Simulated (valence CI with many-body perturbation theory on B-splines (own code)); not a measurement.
The numbers below are computed, except where a source is named.
Mc¹⁰²⁺ in three bases

Method: configuration interaction combined with many-body perturbation theory (CI+MBPT): three valence electrons over a frozen Dirac-Fock core [Ne], a basis of 9 s, 9 p, 8 d, 6 f, 3 g, 1 h functions for each j, with the one-electron correlation potential Σ1 (screened to all orders), the two-electron term Σ2, the three-electron term Σ3, Breit, model QED; selected single and double excitations, second order for the rest, scaled by the run's own slope (own B-spline code, finite nucleus).

No measured spectrum was set against this ion. As an estimate, large intervals hold to a few tenths of a per cent, small ones and those within an open d or f shell to about a per cent. The start configuration was taken from a lighter ion of the sequence.

The reference run has the lowest level (3s^2 3p1/2) J=1/2 and an ionisation energy of 21143.6 eV. Its largest variational space holds 8846 state functions.

Levels are named by their leading jj configuration (3d3/2^4 stands for four electrons in 3d with j = 3/2), which in mixed levels can hold well under half, so a name can repeat and another be missing. Letters in brackets count levels of one name in rising energy.

Changed runs:
A. basis 6 s, 6 p, 5 d, 3 f, 1 g
B. basis 5 s, 5 p, 4 d, 2 f

Excitation energies of the reference run in × 10³ cm⁻¹, and shifts in cm⁻¹:

```tsv
Level	Reference	A	B
(3s 3p1/2^2) J=1/2	2661.2	-87	-201
(3s^2 3p3/2) J=3/2	28508	+62	-67
(3s 3p1/2 3p3/2) J=3/2 [a]	30674	-127	-722
(3s 3p1/2 3p3/2) J=5/2	30940	+230	+39
(3s 3p1/2 3p3/2) J=3/2 [b]	31164	+127	-77
(3s 3p1/2 3p3/2) J=1/2	31372	+163	+89
(3s^2 3d3/2) J=3/2	31912	+387	+948
(3s 3p1/2 3d3/2) J=3/2 [a]	33603	-63	-590
(3p1/2^2 3p3/2) J=3/2	33890	+14	-238
(3s 3p1/2 3d3/2) J=5/2	33907	+334	+283
(3s 3p1/2 3d3/2) J=1/2	34361	+408	+597
(3s 3p1/2 3d3/2) J=3/2 [b]	34560	+384	+928
Ionisation energy (eV)	21143.6	-0.013	-0.088
```

Cost: 3 timed runs behind this needed 9.6 to 18 s of wall time each, on one thread of Arm Neoverse V1. The hosts were shared, so the times are rough.
